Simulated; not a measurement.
`CO[SiH2]C` + `C#COC=N` → `C#C[SiH](C)OC` + `N=CO`  (formal exchange of groups at the Si–H bond)

Gas-phase electronic energies from the program, PBE0-D4/def2-TZVP geometries. CCSD(T)/CBS is the MP2 limit (def2-TZVPP, def2-QZVPP) plus CCSD(T) − MP2 in def2-TZVPP, frozen cores. This one scheme is used for every species. DFT in def2-TZVPP. One conformer a species, not always the lowest.

Problem. Is it downhill or uphill in electronic energy at CCSD(T)/CBS, and by how much? (Estimate.)

Solution. The program gave: Downhill: ΔE = -40.0 kcal/mol.

Problem. What do these levels give: revPBE-D4, B97M-V, r2SCANh-D4, r2SCAN0-D4, ωB97M-V, PBE-QIDH, r2SCANh, HF/def2-SVP, MP2/def2-TZVPP, SCS-MP2/def2-TZVPP, HF/def2-QZVPP, MP2/CBS(def2)? (An estimate is asked.)

Solution. The calculation gave: revPBE-D4 -35.4, B97M-V -38.2, r2SCANh-D4 -38.0, r2SCAN0-D4 -38.4, ωB97M-V -38.6, PBE-QIDH -38.7, r2SCANh -37.9, HF/def2-SVP -37.2, MP2/def2-TZVPP -40.5, SCS-MP2/def2-TZVPP -39.8, HF/def2-QZVPP -39.5, MP2/CBS(def2) -41.4 kcal/mol.

Largest T1 diagnostic among the species: 0.015.

Leaving LDA and LC-ωPBE aside and taking each functional with its dispersion term where it has one, the values, not all of them listed here, spread over 3.4 kcal/mol, from PBE-QIDH to PBE-D4. LDA lies +2.2 kcal/mol from PBE without D4. At CCSD(T), def2-SVP lies +4.6 kcal/mol from the extrapolated value and def2-TZVPP +0.8 kcal/mol. From BLYP to BHLYP (50 % exact exchange), in def2-TZVPP and without D4, ΔE moves by −2.6 kcal/mol.

Wall-clock times of runs on species here (6 to 14 atoms): revPBE-D4/def2-TZVPP single point (4 runs), 0.75 to 2.1 s each on 2 to 4 threads, plus one NVIDIA H100 GPU for one of the runs; CCSD(T)/def2-QZVPP single point (2 runs), 5.1 to 9.2 min each on 2 to 3 threads, plus one NVIDIA H100 GPU for one of the runs. They ran on Arm Neoverse V1 or Arm Neoverse V2 (where recorded). Some hosts and some GPUs were shared with other jobs. The program was a development build.
